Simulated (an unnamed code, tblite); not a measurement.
Species of one formula, C₄H₁₄Be₂N₂ (singlet), each relaxed with PBE-D4/def2-SVP in the unnamed code.

The xTB rows come from tblite. Correlated methods freeze 6 core orbitals.

Other spin states weren't relaxed.

A: (HBe-mu-NMe2)2 (C4H14Be2N2)

B: (EtBe-mu-NH2)2 (C₄H₁₄Be₂N₂)

Q: Estimate their order by electronic energy at RPA@PBE/def2-TZVP, counted from the lowest.

A: B (0.0) < A (157.3), in kJ/mol.

Q: Do the other levels pick the same lowest one?

A: Not GFN2-xTB. Energies above each level's lowest (kJ/mol):

```csv
level,A,B
GFN1-xTB,29.5,0.0
GFN2-xTB,0.0,252.4
HF/def2-TZVP,169.3,0.0
PBE-D4/def2-SVP,164.2,0.0
PBE-D4/def2-TZVP,182.6,0.0
BLYP-D4/def2-TZVP,167.8,0.0
r2SCAN-D4/def2-TZVP,189.5,0.0
B97M-V/def2-TZVP,173.8,0.0
PBE0-D4/def2-SVP,165.9,0.0
PBE0-D4/def2-TZVP,184.1,0.0
CAM-B3LYP-D4/def2-TZVP,174.0,0.0
RPA@PBE/def2-TZVP,157.3,0.0
MP2/def2-TZVP,182.9,0.0
```
Point groups (tolerance 0.1 Å): A not assigned, B not assigned. From def2-SVP to def2-TZVP the PBE0 values move by up to 18.2 kJ/mol, so results in the small set are rough.

The unnamed code was a development build.
